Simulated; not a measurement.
Reactions of Cl$_{2}$GeH$_{2}$S (`[SH][GeH]([Cl])[Cl]`).

Calculated with an electronic-structure code (gas phase, PBE0-D4/def2-TZVP geometries, no zero-point term in ΔE). CCSD(T)/CBS adds triple-zeta CCSD(T) − MP2 to the extrapolated MP2 energy (def2 sets, frozen cores). This one scheme is used for every species. Functionals use def2-TZVPP. Elements past krypton have def2 core potentials. For Br, Ga, Ge, In outer-core shells are correlated without core-valence functions, which leaves a few kJ/mol of doubt a bond. Scalar relativity is left out up to krypton. Each species was taken in one conformer, which may not be the lowest.

```csv
reaction,r2SCAN-D4 (kJ/mol),B97M-V (kJ/mol),CCSD(T)/CBS(def2) (kJ/mol)
`[SH][GeH]([Cl])[Cl]` + `[CH3][Ga]([CH3])[F]` → `[CH3][GeH]([Cl])[Cl]` + `[CH3][Ga]([F])[SH]`,-57,-58,-57
`[SH][GeH]([Cl])[Cl]` + `O=C=[N][Al]([Cl])[Cl]` → `O=C=[N][GeH]([Cl])[Cl]` + `[SH][Al]([Cl])[Cl]`,28,29,26
`[SH][GeH]([Cl])[Cl]` + HBr → `[Cl][GeH]([Cl])[Br]` + H₂S,-29,-28,-29
`[SH][GeH]([Cl])[Cl]` + `O[SiH2][SiH2]Cl` → `[SH][GeH2][Cl]` + `O[SiH2][SiH](Cl)Cl`,-28,-29,-29
`[SH][GeH]([Cl])[Cl]` + `[CH3][In]([SH])[Cl]` → `[SH][Ge]([Cl])([Cl])[Cl]` + `[CH3][InH][SH]`,60,57,65
`[SH][GeH]([Cl])[Cl]` + `CC(C)CCl` → `Cl[CH2][GeH]([Cl])[Cl]` + `CC(C)S`,85,88,80
`[SH][GeH]([Cl])[Cl]` + `[CH3][Ge]([NH2])([Cl])[Cl]` → `[CH3][GeH]([SH])[Cl]` + `[NH2][Ge]([Cl])([Cl])[Cl]`,-1,-1,0
```

Largest T1 diagnostic: 0.014, for `O=C=[N][Al]([Cl])[Cl]`.

Wall times of runs on species here (2 to 14 atoms): PBE0-D4/def2-TZVPP single point (22 runs), 0.25 to 6.5 s each on 2 to 4 threads; PBE0-D4/def2-TZVP vibrational analysis (22 runs), 2.9 s to 5 min each on 2 to 4 threads, plus one NVIDIA H100 GPU for 2 of the runs. They ran on various AMD EPYC, Arm Neoverse and Intel Xeon processors (where recorded). Some hosts and some GPUs were shared, so the times are rough. The program was a development build.
